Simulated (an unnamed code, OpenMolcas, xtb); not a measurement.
A ladder of methods for C3H3BN2 (SMILES CB(C#N)C#N)

C3H3BN2: 9 atoms, total charge 0, spin state singlet. SMILES: `CB(C#N)C#N`. The shape is that of a PBE0-D4/def2-TZVP optimisation.

```xyz
9

C    -0.3940   -0.5809    0.9852
B     0.1615    0.1584   -0.2510
C     0.8280   -0.5990   -1.4041
N     1.3274   -1.1985   -2.2523
C     0.0222    1.6763   -0.4065
N    -0.0948    2.8197   -0.4906
H    -1.4339   -0.8437    0.7302
H     0.1167   -1.5213    1.1941
H    -0.4447    0.0428    1.8780
```

Each level gives the energy change with the C1–H8 bond stretched from 1.090 to 1.635 Å (eV). The values are calculated.

| level | kind | program | value (eV) | CPU time (all runs) |
| --- | --- | --- | --- | --- |
| GFN0-xTB | semi-empirical | xtb | 1.79 | – |
| HF/def2-SVP (unrestricted) | Hartree–Fock | OpenMolcas | 2.32 | – |
| r2SCAN/def2-SVP (restricted) | meta-GGA | OpenMolcas | 2.02 | – |
| BHLYP/def2-SVP (restricted) | global hybrid | unnamed code | 2.19 | 9.1 s |
| CAM-B3LYP/def2-SVP (restricted) | range-separated hybrid | unnamed code | 2.07 | 8.6 s |
| B2PLYP/def2-SVP (restricted) | double hybrid | unnamed code | 2.06 | 11 s |
| RPA@PBE/def2-SVP (restricted) | RPA | unnamed code | 1.95 | 11 s |
| MP2/def2-SVP (restricted) | perturbation theory | OpenMolcas | 2.14 | – |
| CCSD/def2-SVP (restricted) | coupled cluster or CI | unnamed code | 2.05 | 35 s |

The first shape isn't each level's own minimum. The values span 1.79 to 2.32 eV. CPU times are rough (shared hosts, several kinds of processor): they show what a rung costs within a factor of a few.
